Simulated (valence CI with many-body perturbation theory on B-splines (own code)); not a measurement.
# Md²⁸⁺: E2, M1 decay

Level of theory: configuration interaction combined with many-body perturbation theory (CI+MBPT): five valence electrons over a frozen Dirac-Fock core [Xe] 4f14, a basis of 7 s, 7 p, 8 d, 6 f, 4 g, 1 h functions for each j, with the one-electron correlation potential Σ1, the two-electron term Σ2, the three-electron term Σ3, Breit, model QED; selected CI, second order for the rest (own B-spline code, finite nucleus).

The last digits are not significant, and no measured levels were compared; by estimate large intervals hold to a few tenths of a per cent, small ones and those within an open d or f shell to about a per cent. Only levels of the ground parity were solved; by the run's estimate the other parity begins above the list, which can be wrong where configurations are misplaced.

Lines 51 to 100 of 120 in falling wavelength, among levels below 682580 cm⁻¹, chosen from the decays that carry over 1 % of a level's rate. Wavelengths and rates use the calculated energies. Electric multipoles are in the length gauge, E1 and E2 with the static RPA response of the core. S is in atomic units (e²a₀⁴ for E2 and M2, e²a₀⁶ for E3), for M1 in squared Bohr magnetons. Weak lines are less certain than strong ones. Lines between different terms over intervals too small for the method are left out, as are lines whose strength nearly cancels. The highest levels of a list are the least certain.

Levels are named by their leading jj configuration (3d3/2^4 stands for four electrons in 3d with j = 3/2), which in mixed levels can hold well under half, so a name can repeat and another be missing. Letters in brackets count levels of one name in rising energy.

```
λ vac (nm)                        Upper                        Lower  Type   A (s⁻¹)  S (a.u.)
     63.42    (5d3/2 5d5/2^4) J=7/2 [a]  (5d3/2^2 5d5/2^3) J=5/2 [b]    M1  2.67e+04  2.02e+00
     63.07        (5d3/2 5d5/2^4) J=9/2  (5d3/2^2 5d5/2^3) J=7/2 [b]    M1  1.56e+04  1.45e+00
     63.04    (5d3/2 5d5/2^4) J=5/2 [a]  (5d3/2^2 5d5/2^3) J=7/2 [a]    M1  3.82e+04  2.13e+00
     62.96     (5d3/2^2 5d5/2^3) J=13/2     (5d3/2^3 5d5/2^2) J=11/2    M1  1.19e+04  1.54e+00
     62.95  (5d3/2^3 5d5/2^2) J=3/2 [a]        (5d3/2^4 5d5/2) J=5/2    M1  7.85e+04  2.91e+00
     62.45  (5d3/2^2 5d5/2^3) J=3/2 [b]      (5d3/2^3 5d5/2^2) J=1/2    M1  6.09e+03  2.20e-01
     61.74        (5d3/2 5d5/2^4) J=9/2  (5d3/2^2 5d5/2^3) J=9/2 [b]    M1  4.75e+04  4.14e+00
     61.52    (5d3/2 5d5/2^4) J=3/2 [a]  (5d3/2^2 5d5/2^3) J=5/2 [b]    M1  2.34e+04  8.07e-01
     61.29  (5d3/2^2 5d5/2^3) J=3/2 [a]  (5d3/2^3 5d5/2^2) J=3/2 [a]    M1  7.11e+04  2.43e+00
     61.17  (5d3/2^2 5d5/2^3) J=7/2 [b]  (5d3/2^3 5d5/2^2) J=5/2 [b]    M1  1.54e+03  1.05e-01
     61.01    (5d3/2 5d5/2^4) J=5/2 [b]  (5d3/2^2 5d5/2^3) J=3/2 [b]    M1  2.90e+04  1.46e+00
     60.93    (5d3/2 5d5/2^4) J=3/2 [a]  (5d3/2^2 5d5/2^3) J=3/2 [a]    M1  8.21e+04  2.75e+00
     60.70  (5d3/2^2 5d5/2^3) J=5/2 [b]  (5d3/2^3 5d5/2^2) J=3/2 [a]    M1  1.20e+04  5.95e-01
     60.30  (5d3/2^2 5d5/2^3) J=5/2 [c]  (5d3/2^3 5d5/2^2) J=5/2 [b]    M1  2.61e+03  1.27e-01
     59.96  (5d3/2^2 5d5/2^3) J=9/2 [b]      (5d3/2^3 5d5/2^2) J=9/2    M1  5.66e+04  4.53e+00
     59.90  (5d3/2^2 5d5/2^3) J=3/2 [b]  (5d3/2^3 5d5/2^2) J=5/2 [b]    M1  2.03e+04  6.46e-01
     59.89       (5d3/2 5d5/2^4) J=11/2     (5d3/2^2 5d5/2^3) J=13/2    M1  1.80e+04  1.72e+00
     59.60  (5d3/2^2 5d5/2^3) J=5/2 [b]  (5d3/2^3 5d5/2^2) J=7/2 [a]    M1  2.72e+04  1.28e+00
     58.94    (5d3/2 5d5/2^4) J=3/2 [a]  (5d3/2^2 5d5/2^3) J=1/2 [a]    M1  6.07e+04  1.84e+00
     58.75  (5d3/2^2 5d5/2^3) J=7/2 [b]      (5d3/2^3 5d5/2^2) J=9/2    M1  1.66e+04  9.98e-01
     58.54      (5d3/2^3 5d5/2^2) J=9/2        (5d3/2^4 5d5/2) J=5/2    E2  7.18e+01  4.41e-02
     58.45    (5d3/2 5d5/2^4) J=7/2 [a]  (5d3/2^2 5d5/2^3) J=9/2 [a]    M1  5.43e+04  3.22e+00
     58.09  (5d3/2^2 5d5/2^3) J=1/2 [b]      (5d3/2^3 5d5/2^2) J=1/2    M1  3.49e+04  5.08e-01
     58.03  (5d3/2^2 5d5/2^3) J=7/2 [c]  (5d3/2^3 5d5/2^2) J=7/2 [b]    M1  2.15e+04  1.25e+00
     57.95  (5d3/2^2 5d5/2^3) J=7/2 [a]  (5d3/2^3 5d5/2^2) J=5/2 [a]    M1  2.12e+04  1.23e+00
     56.96  (5d3/2^2 5d5/2^3) J=9/2 [b]     (5d3/2^3 5d5/2^2) J=11/2    M1  1.84e+04  1.26e+00
     56.46    (5d3/2 5d5/2^4) J=5/2 [a]  (5d3/2^2 5d5/2^3) J=5/2 [a]    M1  1.83e+05  7.34e+00
     56.33  (5d3/2^3 5d5/2^2) J=5/2 [b]        (5d3/2^4 5d5/2) J=5/2    M1  1.18e+03  4.70e-02
     56.33  (5d3/2^3 5d5/2^2) J=5/2 [b]        (5d3/2^4 5d5/2) J=5/2    E2  3.50e+02  1.06e-01
     56.29       (5d3/2 5d5/2^4) J=11/2  (5d3/2^2 5d5/2^3) J=9/2 [a]    M1  2.37e+04  1.88e+00
     56.19    (5d3/2 5d5/2^4) J=7/2 [a]  (5d3/2^2 5d5/2^3) J=7/2 [a]    M1  4.72e+04  2.48e+00
     55.44       (5d3/2 5d5/2^4) J=11/2     (5d3/2^2 5d5/2^3) J=11/2    M1  7.60e+04  5.77e+00
     55.07  (5d3/2^2 5d5/2^3) J=7/2 [c]  (5d3/2^3 5d5/2^2) J=5/2 [b]    M1  1.00e+04  4.97e-01
     55.07  (5d3/2^2 5d5/2^3) J=3/2 [c]  (5d3/2^3 5d5/2^2) J=3/2 [b]    M1  1.35e+04  3.35e-01
     55.01  (5d3/2^2 5d5/2^3) J=9/2 [b]  (5d3/2^3 5d5/2^2) J=7/2 [a]    M1  1.62e+04  9.99e-01
     54.24      (5d3/2^3 5d5/2^2) J=1/2        (5d3/2^4 5d5/2) J=5/2    E2  2.05e+02  1.72e-02
     54.20  (5d3/2^2 5d5/2^3) J=5/2 [c]  (5d3/2^3 5d5/2^2) J=3/2 [a]    M1  1.58e+04  5.61e-01
     54.11    (5d3/2 5d5/2^4) J=5/2 [b]  (5d3/2^2 5d5/2^3) J=5/2 [b]    M1  3.79e+04  1.34e+00
     54.00  (5d3/2^2 5d5/2^3) J=7/2 [b]  (5d3/2^3 5d5/2^2) J=7/2 [a]    M1  1.08e+03  5.04e-02
     53.87  (5d3/2^2 5d5/2^3) J=3/2 [b]  (5d3/2^3 5d5/2^2) J=3/2 [a]    M1  1.22e+04  2.84e-01
     53.65    (5d3/2 5d5/2^4) J=5/2 [b]  (5d3/2^2 5d5/2^3) J=3/2 [a]    M1  1.10e+04  3.77e-01
     53.54  (5d3/2^3 5d5/2^2) J=7/2 [b]        (5d3/2^4 5d5/2) J=5/2    M1  1.48e+03  6.72e-02
     53.32  (5d3/2^2 5d5/2^3) J=5/2 [c]  (5d3/2^3 5d5/2^2) J=7/2 [a]    M1  3.63e+04  1.22e+00
     53.11  (5d3/2^2 5d5/2^3) J=7/2 [c]      (5d3/2^3 5d5/2^2) J=9/2    M1  2.13e+04  9.45e-01
     52.80        (5d3/2 5d5/2^4) J=9/2  (5d3/2^2 5d5/2^3) J=9/2 [a]    M1  1.75e+03  9.55e-02
     52.75  (5d3/2^2 5d5/2^3) J=9/2 [c]  (5d3/2^3 5d5/2^2) J=7/2 [b]    M1  2.24e+04  1.22e+00
     52.34  (5d3/2^2 5d5/2^3) J=5/2 [d]  (5d3/2^3 5d5/2^2) J=3/2 [b]    M1  2.17e+04  6.92e-01
     52.28  (5d3/2^2 5d5/2^3) J=3/2 [a]  (5d3/2^3 5d5/2^2) J=5/2 [a]    M1  4.37e+04  9.27e-01
     52.06        (5d3/2 5d5/2^4) J=9/2     (5d3/2^2 5d5/2^3) J=11/2    M1  1.62e+04  8.49e-01
     50.95        (5d3/2 5d5/2^4) J=9/2  (5d3/2^2 5d5/2^3) J=7/2 [a]    M1  2.39e+04  1.17e+00
```

Timing: the calculation behind this took 5.6 min (wall time) on one thread of Arm Neoverse V1. The host was shared with other jobs.
